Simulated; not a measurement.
Geometry (Å), basis def2-TZVP:
```xyz
2

Cu     0.00000     0.00000    -1.14570
Cu     0.00000     0.00000     1.14570
```

Output of a run of the program:

```
WARN dft: RAYON_NUM_THREADS=1 ignored (pool sized by the plan → 1); use --threads N
Functional definition: HF
integrals: 0.04 GiB planned
974 factors; integrals over basis functions are off by at most 2.4e-4 eV
mean field: 0.29 GiB planned
mean field evaluation 1: about -89188.1412 eV, gradient 9.1e1 eV
mean field evaluation 2: about -89188.2099 eV, gradient 9.1e1 eV
mean field evaluation 4: about -89195.1027 eV, gradient 4.0e0 eV
mean field evaluation 8: about -89195.1596 eV, gradient 3.2e-1 eV
mean field evaluation 16: about -89195.1601 eV, gradient 1.7e-5 eV
mean field -89195.16013005 eV, -3277.8616761282 hartree, gradient 1.7e-5 eV, S^2 0.000000; 0 other end points of the search recorded, 0 dependent functions left out
the calculation of the forces begins
reference -89195.16013005 eV, -3277.8616761282 hartree; 29, 29 occupied and 61, 61 virtual orbitals, 974 factors
relax step   1: F+E_penalty+E_count = -89195.16013005 eV  Δ(F+E_penalty+E_count) = +0.000e0 eV  max|allowed force component| = 8.311e-1 eV/Å  Δτ_max = 0.0000 Å  (48 SCF iters, accepted)
these checks for a lower state are left out or cut short: starts, cluster_reference, orbital_swaps, neighbouring_geometries, increment
integrals: 0.04 GiB planned
974 factors; integrals over basis functions are off by at most 2.7e-4 eV
mean field: 0.29 GiB planned
mean field -89195.19814519 eV, -3277.8630731590 hartree, gradient 8.9e-6 eV, S^2 0.000000; 0 other end points of the search recorded, 0 dependent functions left out
the calculation of the forces begins
reference -89195.19814519 eV, -3277.8630731590 hartree; 29, 29 occupied and 61, 61 virtual orbitals, 974 factors
relax step   2: F+E_penalty+E_count = -89195.19814519 eV  Δ(F+E_penalty+E_count) = -3.802e-2 eV  max|allowed force component| = 4.330e-1 eV/Å  Δτ_max = 0.0304 Å  (44 SCF iters, accepted)
these checks for a lower state are left out or cut short: starts, cluster_reference, orbital_swaps, neighbouring_geometries, increment
integrals: 0.04 GiB planned
974 factors; integrals over basis functions are off by at most 3.1e-4 eV
mean field: 0.29 GiB planned
mean field evaluation 32: about -89195.2159 eV, gradient 1.6e-5 eV
mean field -89195.21588931 eV, -3277.8637252434 hartree, gradient 2.6e-5 eV, S^2 0.000000; 0 other end points of the search recorded, 0 dependent functions left out
the calculation of the forces begins
reference -89195.21588931 eV, -3277.8637252434 hartree; 29, 29 occupied and 61, 61 virtual orbitals, 974 factors
relax step   3: F+E_penalty+E_count = -89195.21588931 eV  Δ(F+E_penalty+E_count) = -1.774e-2 eV  max|allowed force component| = 1.563e-2 eV/Å  Δτ_max = 0.0452 Å  (43 SCF iters, accepted)
these checks for a lower state are left out or cut short: starts, cluster_reference, orbital_swaps, neighbouring_geometries, increment
integrals: 0.04 GiB planned
974 factors; integrals over basis functions are off by at most 3.1e-4 eV
mean field: 0.29 GiB planned
mean field -89195.21591832 eV, -3277.8637263095 hartree, gradient 9.1e-6 eV, S^2 0.000000; 0 other end points of the search recorded, 0 dependent functions left out
the calculation of the forces begins
reference -89195.21591832 eV, -3277.8637263095 hartree; 29, 29 occupied and 61, 61 virtual orbitals, 974 factors
relax step   4: F+E_penalty+E_count = -89195.21591832 eV  Δ(F+E_penalty+E_count) = -2.901e-5 eV  max|allowed force component| = 9.215e-4 eV/Å  Δτ_max = 0.0020 Å  (45 SCF iters, accepted)
integrals: 0.04 GiB planned
974 factors; integrals over basis functions are off by at most 3.1e-4 eV
mean field: 0.29 GiB planned
mean field evaluation 64: about -89195.2159 eV, gradient 9.1e-2 eV
mean field -89195.21591832 eV, -3277.8637263095 hartree, gradient 9.1e-6 eV, S^2 0.000000; 1 other end points of the search recorded, 0 dependent functions left out
the calculation of the forces begins
reference -89195.21591832 eV, -3277.8637263095 hartree; 29, 29 occupied and 61, 61 virtual orbitals, 974 factors
Total energy: -89195.21591832 eV, -3277.8637263095 hartree
Atom 0 at    -0.000000     0.000000    -1.219378 Å, force     0.000000    -0.000000    -0.000921 eV/Å
Atom 1 at     0.000000    -0.000000     1.219378 Å, force     0.000000     0.000000     0.000921 eV/Å
Dipole moment:     0.000000     0.000000     0.000000 e Å
```

**Question.** Write an input that produces this run.

**Answer.** One answer among several that fit: 
Input:
```yaml
crystal:
  periodic: [false, false, false]
  atoms:
    - {symbol: Cu, position_ang: [-0.00000000, -0.00000000, -1.14569503]}
    - {symbol: Cu, position_ang: [0.00000000, 0.00000000, 1.14569503]}
basis:
  gaussian:
    orbitals: def2-TZVP
hamiltonian:
  xc: {name: HF}
relax: {f_tol: 0.003, max_steps: 100}
```
